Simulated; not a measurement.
All-electron atom: the nobelium ion No3+ in [Rn] 5f13. All-electron calculation, scalar-relativistic Kohn-Sham, B86b exchange with PBE correlation, spin-polarised, spherical densities, point nucleus; open shells are filled with parallel spins first (spin-orbit coupling, left out, can overturn this in heavy ions). Program: a radial shooting solver on a logarithmic mesh with Libxc functionals.

Normalised radial functions P(r) = r R(r), r in bohr:

```
   r/bohr * 6s up, o 6p down (the largest magnitude, 1.11, reaches the edge; | marks zero, & curves that meet)
0.0004928                             o *
0.0005691                             o *
0.0006572                             o *
0.0007651                             o *
0.0008836                             o *
  0.00102                             o *
 0.001179                             o  *
 0.001372                             o  *
 0.001584                             o  *
  0.00183                             o  *
 0.002113                             o  *
 0.002441                             o   *
 0.002841                             o   *
 0.003281                             |o  *
  0.00379                             |o  *
 0.004377                             |o  *
 0.005095                             |o  *
 0.005884                             |o *
 0.006795                             |o *
 0.007848                             | o*
 0.009063                             | &
  0.01055                             |*o
  0.01219                             *  o
  0.01407                            *|  o
  0.01625                           * |   o
  0.01892                          *  |   o
  0.02185                         *   |   o
  0.02524                        *    |   o
  0.02914                        *    |   o
  0.03366                        *    |   o
  0.03918                         *   |  o
  0.04525                          *  | o
  0.05226                             &
  0.06036                           o | *
  0.07026                         o   |    *
  0.08115                        o    |      *
  0.09371                       o     |       *
   0.1082                        o    |     *
    0.125                         o   |  *
   0.1455                           * o
    0.168                      *      |   o
   0.1941                   *         |      o
   0.2241                   *         |       o
   0.2609                       *     |      o
   0.3013                             *   o
    0.348                           o |       *
   0.4019                     o       |             *
   0.4642                 o           |              *
   0.5404                 o           |         *
   0.6241                     o       |*
   0.7207                   *        o|
   0.8323          *                  |       o
    0.969   *                         |               o
    1.119  *                          |                    o
    1.292     *                       |                      o
    1.493          *                  |                      o
    1.724               *             |                   o
    2.007                     *       |              o
    2.318                        *    |         o
    2.676                           * |      o
    3.091                            *|   o
    3.598                             * o
    4.156                             *o
    4.799                             &
```

6s up: eigenvalue -94.710 eV, 5 radial nodes at r = 0.0125, 0.0531, 0.137, 0.300, 0.636 bohr, <r> = 1.19 bohr, 90 % of the charge inside 1.69 bohr. 6p down: eigenvalue -54.453 eV, 4 radial nodes at r = 0.0517, 0.147, 0.332, 0.733 bohr, <r> = 1.51 bohr, 90 % of the charge inside 2.17 bohr.

Run time: the calculation behind this took 0.38 s of wall time on one thread (processor not recorded).
